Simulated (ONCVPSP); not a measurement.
## Debugging a pseudopotential input (Os (Z = 76), ONCVPSP 4.0.1)

Command:

```bash
oncvpspr.x < Os.dat > Os.out
```

Input:

```
# ATOM AND REFERENCE CONFIGURATION
# atsym  z   nc   nv     iexc    psfile
  Os 76.00    9    5        3      upf
#
#   n    l    f
    1    0    2.00
    2    0    2.00
    2    1    6.00
    3    0    2.00
    3    1    6.00
    3    2   10.00
    4    0    2.00
    4    1    6.00
    4    2   10.00
    4    3   14.00
    5    0    2.00
    5    1    6.00
    5    2    6.00
    6    0    1.00
#
# PSEUDOPOTENTIAL AND OPTIMIZATION
# lmax
    3
#
#   l,   rc,      ep,       ncon, nbas, qcut
    0    1.50    0.00    4    8    9.00
    1    1.50    0.00    3    6    9.60
    2    2.50    0.00    4    9    5.80
    3    0.70    0.00    4    9   26.90
#
# LOCAL POTENTIAL
# lloc, lpopt,  rc(5),   dvloc0
    4    5    0.55    4.00
#
# VANDERBILT-KLEINMAN-BYLANDER PROJECTORs
# l, nproj, debl
    0    2    3.70
    1    1    1.10
    2    2    2.30
    3    2    1.00
#
# MODEL CORE CHARGE
# icmod, fcfact, rcfact
    1    0.00    0.00
#
# LOG DERIVATIVE ANALYSIS
# epsh1, epsh2, depsh
   -5.00    5.00    0.04
#
# OUTPUT GRID
# rlmax, drl
    6.00    0.01
#
# TEST CONFIGURATIONS
# ncnf
    4
# nvcnf
#   n    l    f
    5
    4    3   14.00
    5    0    2.00
    5    1    6.00
    5    2    6.00
    6    0    2.00
#
    5
    4    3   14.00
    5    0    2.00
    5    1    6.00
    5    2    6.00
    6    0    0.00
#
    5
    4    3   14.00
    5    0    2.00
    5    1    6.00
    5    2    5.00
    6    0    0.00
#
    6
    4    3   14.00
    5    0    2.00
    5    1    6.00
    5    2    5.00
    6    0    2.00
    6    1    1.00
#
```

This is an input that runs to its end, with one change: model core set to icmod 1, fcfact 0.00, rcfact 0.00. The unchanged file is no sound one. Note: ghosts flagged at negative energy: s at -1190.5 eV, p3/2 at -546.1 eV, d5/2 at -88.2 eV, p1/2 at -454.7 eV, d3/2 at -59.5 eV; GHOST(+) flagged for s at 289.4 eV. A true bound ghost makes a file unfit for plane-wave use.

Task: How does the run end?

Result: The program refuses the input: "test_data: must have fcfact>0.0 for icmod= 1 or 3".

```
ONCVPSP  (Optimized Norm-Conservinng Vanderbilt PSeudopotential)
relativistic version 4.0.1

test_data: must have fcfact>0.0 for icmod= 1 or 3
ERROR: test_data found   1 ERROR; stopping
```
